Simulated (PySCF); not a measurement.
## Computed properties of Si(F)(Me)2(SH) (C2H7FSSi), SMILES C[Si](C)(F)S

Si(F)(Me)2(SH) (C₂H₇FSSi), SMILES F[Si](S)(C)C. Geometry optimised at B3LYP-D3(BJ)/def2-SVP. Other conformers were not sampled. All values are computed for the isolated molecule unless a solvent is named; none is compared with measurement here.

**Structure.** All 30 harmonic modes at B3LYP-D3(BJ)/def2-SVP (PySCF) are real, so it is a minimum. With heavy atoms numbered as in [CH3:1][Si:2]([CH3:3])([F:4])[SH:5], the shortest bond between them is Si2–F4 at 1.634 Å and the longest Si2–S5 at 2.162 Å.

**Vibrations.** The strongest infrared lines (harmonic, unscaled, degenerate partners summed) lie at 854 cm⁻¹ (150 km/mol, H 63 %, C 22 %, Si 14 %), 925 cm⁻¹ (133 km/mol, Si 45 %, F 29 %, H 20 %), 802 cm⁻¹ (123 km/mol, Si 39 %, H 35 %, C 25 %). The softest mode is at 57 cm⁻¹ and the zero-point energy is 53.8 kcal/mol.

**Electronic structure.** r2SCAN/def2-TZVP (PySCF) places the frontier levels at -6.42 and -0.28 eV, a gap of 6.14 eV, and gives a dipole moment of 2.85 D and a mean polarisability of 67.5 bohr³. PBE/def2-TZVP (PySCF) at the same geometry gives -6.14 and -0.67 eV, so its gap is 0.67 eV narrower. An orbital gap is neither the optical nor the fundamental gap.

**Excitations.** TDA-M06-2X/def2-SVPD (PySCF) has S1 at 5.96 eV (208 nm, f = 0.006, weak); the most intense of the 10 singlets computed lies at 6.59 eV (f = 0.08). T1 (TDA) is at 5.65 eV, 0.31 eV under S1. TDA-PBE/def2-SVPD (PySCF) puts S1 at 5.49 eV. No vertical singlet excitation falls in the visible range (under 3.1 eV).

**NMR.** GIAO shifts at B3LYP/pcSseg-1 (PySCF) (non-relativistic, atoms alike by connectivity averaged): ¹³C at 8.3 ppm against TMS; ¹H from 0.0 to 0.7 ppm against TMS; ²⁹Si at 50.4 ppm against TMS; ¹⁹F at -181.9 ppm against CFCl3.

**Solvation.** SMD-M06-2X/6-31G* (PySCF) gives -1.7 kcal/mol in water, -5.8 kcal/mol in ethanol, -5.8 kcal/mol in dichloromethane (1 M in both phases, gas-phase geometry); ethanol and dichloromethane hold the molecule equally well, and both better than water.
